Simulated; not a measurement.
Program: an electronic-structure code.

input.yaml

```yaml
crystal:
  lattice:
    - [7.204832, 0.0, 0.0]
    - [0.0, 7.204832, 0.0]
    - [0.0, 0.0, 7.204832]
  atoms:
    - { symbol: O, position: [0.36955948, 0.88372026, 1.0150089] }
    - { symbol: H, position: [0.33526857, 0.99732587, 0.92749828] }
    - { symbol: H, position: [0.453738, 0.7922559, 0.95397608] }
    - { symbol: O, position: [0.50541732, 1.01540649, 0.36490548] }
    - { symbol: H, position: [0.39978657, 1.02693839, 0.44957194] }
    - { symbol: H, position: [0.46758311, 0.92467147, 0.27086944] }
    - { symbol: O, position: [0.76940018, 0.1482193, 0.63898102] }
    - { symbol: H, position: [0.84417085, 0.0386674, 0.67572] }
    - { symbol: H, position: [0.68886269, 0.11226274, 0.53880959] }
    - { symbol: O, position: [0.90238466, 0.77209049, 0.36112415] }
    - { symbol: H, position: [0.77595213, 0.7394714, 0.31514421] }
    - { symbol: H, position: [0.89628491, 0.81379075, 0.48986888] }
    - { symbol: O, position: [0.29577806, 0.16617815, 0.80416953] }
    - { symbol: H, position: [0.21605664, 0.17155472, 0.68716363] }
    - { symbol: H, position: [0.28206179, 0.2858471, 0.86359172] }
    - { symbol: O, position: [0.58485405, 0.62131526, 0.267863] }
    - { symbol: H, position: [0.60107333, 0.53556654, 0.16270199] }
    - { symbol: H, position: [0.44688955, 0.64041763, 0.26826307] }
    - { symbol: O, position: [0.19023084, 0.52759909, 0.30965378] }
    - { symbol: H, position: [0.20285051, 0.53553275, 0.17328052] }
    - { symbol: H, position: [0.09936712, 0.62015349, 0.34647361] }
    - { symbol: O, position: [0.59882797, 0.61109066, 0.73590541] }
    - { symbol: H, position: [0.5775063, 0.59677145, 0.59587237] }
    - { symbol: H, position: [0.57927562, 0.47527669, 0.76752937] }
    - { symbol: O, position: [0.6225367, 0.31099055, 0.07123178] }
    - { symbol: H, position: [0.68138468, 0.24859851, -0.03051291] }
    - { symbol: H, position: [0.52498909, 0.21000288, 0.10865603] }
    - { symbol: O, position: [1.12756046, 0.2122046, 0.50106262] }
    - { symbol: H, position: [1.14811207, 0.33121307, 0.43125609] }
    - { symbol: H, position: [0.99300483, 0.20072418, 0.50389696] }
    - { symbol: S, position: [0.0486903, 0.74238817, 0.92828541] }
    - { symbol: O, position: [0.0193469, 0.8356578, 0.75107381] }
    - { symbol: O, position: [0.12452333, 0.5532186, 0.92384884] }
basis:
  ecutwfc: 420.0
kpoints:
  mp_grid: { grid: [1, 1, 1] }
hamiltonian:
  xc: pbe
scf:
  occupations: { method: fermi_dirac, width: 0.05 }
  lower_state_search: "off"
  max_iter: 93
md:
  timestep: -0.5
  n_steps: 25
  ensemble: nvt_nose_hoover
  temperature: 300.0
  initial_velocities: maxwell_boltzmann
  seed: 903864
  nose_hoover: { tau: 100.0, chain_length: 5 }
```

Launched with:

```bash
$ dft run input.yaml --threads 1 --pin off --max-ram 3072MiB --backend cpu --events-out ev --progress --plain --runs-dir out
```

Problem. What happens when this is run?

Solution. The input was rejected before any iteration.

```
Error: invalid value for `md.timestep`: must be finite and > 0; got -0.5 fs
```

Timing: the PBE dynamics run behind this (33 atoms in its input) lasted 0.02 s of wall time on one thread of Arm Neoverse V1. The host was shared, so the time is rough. The program was a development build.
